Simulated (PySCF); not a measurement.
H2F4Ga2, singlet, at the geometry of the source list.

The PySCF input:
```python
from pyscf import gto, scf, dft

mol = gto.M(
    atom='''
Ga    1.265100    0.000000    0.000000
Ga   -1.265100    0.000000   -0.000000
H    -0.000000    1.332700   -0.000000
F     2.082900   -0.000000    1.527400
F     2.082900   -0.000000   -1.527400
H    -0.000000   -1.332700   -0.000000
F    -2.082900   -0.000000    1.527400
F    -2.082900   -0.000000   -1.527400
''',
    basis='sto-3g',
    charge=0,
    spin=0,
    verbose=4,
)

mf = dft.RKS(mol)
mf.xc = 'pbe'
mf.kernel()
```

**Question.** Estimate the number of basis functions that PBE/STO-3G in PySCF returns for this input.

**Answer.** 58

**Question.** Estimate the dipole moment that PBE/STO-3G returns for this input.

**Answer.** 0.00 D

**Question.** Predict the HOMO-LUMO gap from PBE/STO-3G.

**Answer.** 1.19 eV

**Question.** What is the computed HOMO energy (PBE/STO-3G)?

**Answer.** -0.37 eV

**Question.** What total energy does PBE/STO-3G give?

**Answer.** -4198.200418 Ha
